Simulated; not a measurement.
# Abstraction of Cl: C2H2ClF + C2H5Si → C2H2F + C2H5ClSi

Species: C2H2ClF (fluorochloroethylene) `C=C(F)Cl`, singlet; C2H5Si `C=C[SiH2]`, doublet; C2H2F `C=[C]F`, doublet; C2H5ClSi `C=C[SiH2]Cl`, singlet. A radical takes Cl: the energy is the difference in strength between the C–Cl bond broken and the Si–Cl bond made.

Shapes, held fixed at every level: PBE0-D4/def2-TZVP. Flexible molecules stand in one conformer, not always the lowest. Programs: an electronic-structure code. The zero-point and thermal change to 298 K, harmonic and unscaled (PBE0-D4/def2-TZVP), is +0.5 kJ/mol.

```tsv
level	kind	ΔH(298 K) (kJ/mol)	core time (sum over the molecules)
HF/def2-SVP	Hartree–Fock	-94.6	–
SPW92/def2-TZVPP	LDA	-20.8	12 s
r2SCAN-D4/def2-TZVPP	meta-GGA	-54.0	46 s
B3LYP-D4/def2-TZVPP	global hybrid	-55.2	36 s
PBE0-D4/def2-TZVPP	global hybrid	-48.8	27 s
r2SCAN0-D4/def2-TZVPP	global hybrid	-60.6	50 s
B2PLYP/def2-TZVPP	double hybrid	-59.0	46 s
```

B2PLYP/def2-TZVPP gives ΔH(298 K) = -59.0 kJ/mol; the levels span -94.6 to -20.8. The median of the levels is -55.2. No measured value is set beside it here. Spin contamination: C2H5Si (⟨S²⟩ up to 0.90), C2H2F (⟨S²⟩ up to 0.93). Open shells run unrestricted unless RO is named. Core time is wall time times threads, on shared x86 and Arm servers, and rough.

Time and hardware: 32 timed runs behind this (inputs of 5 to 9 atoms) needed 0.7 s to 2.8 min of wall time each (median 4.5 s), on 2 threads (processor not recorded). Of these: PBE0-D4/def2-TZVPP single point (4 runs), 1.3 to 4.8 s each; PBE0-D4/def2-TZVP vibrational analysis (4 runs), 32 s to 2.8 min each. This isn't a like-for-like benchmark. The program was a development build.
